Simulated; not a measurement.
Ideal-gas functions of CH5BO2, SMILES `BC(O)O` at 800 K and 1 bar, from a frequency run at PBE0-D4/def2-TZVP.

Molar mass 59.86 g/mol, point group C1 (symmetry number 1), electronic degeneracy 1, moments of inertia 31.819, 72.846, 87.67 u Å². Harmonic wavenumbers (cm⁻¹, unscaled): 328, 367, 449, 508, 637, 710, 796, 912, 973, 1008, 1049, 1164, 1200, 1277, 1318, 1482, 2570, 2667, 3101, 3817, 3839.

Use S(trans) = R[1.5 ln M + 2.5 ln T − 1.1517]; rotational temperatures θ = 24.2544 K / I; S(rot) = R[ln(√π/σ · √(T³/θAθBθC)) + 1.5]; for each mode x = 1.438777 ν̃/T, S = R[x/(eˣ − 1) − ln(1 − e⁻ˣ)] and H = RT x/(eˣ − 1); 1 cm⁻¹ = 0.0119627 kJ/mol; R = 8.31446 J/(mol·K).

**Question.** By hand: the entropy, in J/(mol·K).

**Answer.** Translation 180.4. Rotation: θ = 0.7623, 0.333, 0.2767 K, giving 111.6. Vibration, mode by mode: 12.82, 11.92, 10.31, 9.35, 7.62, 6.82, 6.01, 5.07, 4.65, 4.42, 4.17, 3.54, 3.36, 3.02, 2.85, 2.26, 0.46, 0.40, 0.21, 0.07, 0.07, in all 99.4. Electronic 0.0. Sum 391.4 J/(mol·K).

**Question.** By hand: H − E and G − E in kJ/mol, counted from the electronic energy.

**Answer.** Zero-point energy ½ × 30172 × 0.0119627 = 180.5; thermal vibration 46.8; translation, rotation and pV give 4 RT = 26.6. H − E = 253.9 kJ/mol, and G − E = 253.9 − 800 × 391.4/1000 = -59.2 kJ/mol.

Vibration gives 25 % of the entropy. The sum counts one conformer and one mirror image; others add a mixing term.

Wall times of runs on this molecule (9 atoms): PBE0-D4/def2-TZVP relaxation, 30 s; PBE0-D4/def2-TZVP vibrational analysis, 98 s. They ran on 2 threads of Arm Neoverse V1. The hosts were shared, so the times are rough. The program was a development build.
